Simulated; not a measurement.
Consider the isomerisation: `CN[SiH](F)Br` → `N[SiH](Br)CF`.

Gas-phase electronic energies from the program, PBE0-D4/def2-TZVP geometries. CBS: MP2 limit from def2 TZ/QZ plus the TZ coupled-cluster correction, frozen cores. For Br outer-core shells are correlated without core-valence functions, which leaves a few kJ/mol of doubt a bond. Scalar relativity is left out up to krypton. One conformer a species, not always the lowest.

```
        level  ΔE (eV)
HF/def2-QZVPP     1.94
 HF/CBS(def2)     1.94
```

**Question.** What does CCSD(T)/CBS give? (Best estimate.)

**Answer.** The program gave: +1.88 eV. The listed levels differ from it by 0.06, 0.06 eV.

Largest T1 diagnostic among the species: 0.009.

From PBE to PBE0 (25 % exact exchange), in def2-TZVPP and without D4, ΔE moves by +0.07 eV.

CCSD(T)/CBS has its own doubt, a few kJ/mol and more with outer-core shells, so smaller differences from it don't rank the levels.

Wall times of runs on species here (10 atoms): PBE0-D4/def2-TZVPP single point (2 runs), 3.2 to 4.1 s each; CCSD(T)/def2-TZVPP single point (2 runs), 4 to 4.9 min each. They ran on 4 threads of Arm Neoverse V1 or Arm Neoverse V2. The hosts were shared, so the times are rough. The program was a development build.
